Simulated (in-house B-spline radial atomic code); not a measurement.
Radial electron density of neutral polonium, [Xe] 4f14 5d10 6s2 6p4. Computed with a radial B-spline atomic code at the basis-set limit: scalar-relativistic (X2C) B3LYP, spin-polarised, spherical fractional occupations, exact exchange averaged over the configuration, Fermi nucleus of rms radius 5.5628 fm.

One-electron X2C: radii and densities carry no picture-change correction, so inner-shell <1/r> comes out high (for 1s by about 2 % at Z = 33, 5 % at 54, 10 % at 75, 30 % at 118) and <r> low.

Columns: r (bohr), 4πr²n(r) (electrons per bohr), bar.

```
0.000238    3.776 #
0.000299    5.117 #
0.000375    6.878 ##
 0.00047    9.188 ###
0.000589    12.21 ###
0.000739    16.15 ####
0.000927    21.23 ######
 0.00116    27.61 ########
 0.00146    35.79 ##########
 0.00183    45.64 #############
 0.00229    57.23 ################
 0.00288    70.77 ####################
 0.00361    85.19 ########################
 0.00453    99.64 ############################
 0.00568    112.3 ###############################
 0.00712    121.1 ##################################
 0.00893    124.2 ##################################
  0.0112    120.7 #################################
   0.014    112.6 ###############################
  0.0176    104.9 #############################
  0.0221    105.4 #############################
  0.0277    118.8 #################################
  0.0348    141.7 #######################################
  0.0436    158.9 ############################################
  0.0547    155.9 ###########################################
  0.0686      136 ######################################
   0.086    124.8 ###################################
   0.108    138.5 ######################################
   0.135      151 ##########################################
    0.17    128.2 ###################################
   0.213    92.65 ##########################
   0.267    89.91 #########################
   0.335      103 #############################
    0.42    86.36 ########################
   0.527    51.55 ##############
   0.661    32.62 #########
   0.828    27.44 ########
    1.04     20.7 ######
     1.3    12.43 ###
    1.63    6.943 ##
    2.05    4.277 #
    2.57    2.694 #
    3.22    1.456 
    4.04   0.6095 
    5.07   0.1863 
    6.36  0.03865 
    7.98 0.004939 
      10 0.0003571
```

On this grid the curve has 4 maxima, near 0.00893, 0.0436, 0.135, 0.335 bohr.

The 6p down radial function P(r) = rR(r), positive near the nucleus:

| r (bohr) | P |
| --- | --- |
| 0.000589 | 0.0006759 |
| 0.000927 | 0.001273 |
| 0.00146 | 0.002444 |
| 0.00229 | 0.004731 |
| 0.00361 | 0.009266 |
| 0.00568 | 0.0179 |
| 0.00893 | 0.03339 |
| 0.014 | 0.05779 |
| 0.0221 | 0.08779 |
| 0.0348 | 0.1004 |
| 0.0547 | 0.05033 |
| 0.086 | -0.07516 |
| 0.135 | -0.1319 |
| 0.213 | 0.06109 |
| 0.335 | 0.1873 |
| 0.527 | -0.1387 |
| 0.828 | -0.2787 |
| 1.3 | 0.2202 |
| 2.05 | 0.6437 |
| 3.22 | 0.538 |
| 5.07 | 0.226 |
| 7.98 | 0.04214 |

Timing: the run behind this took 1.4 s of wall time on one thread (processor not recorded).
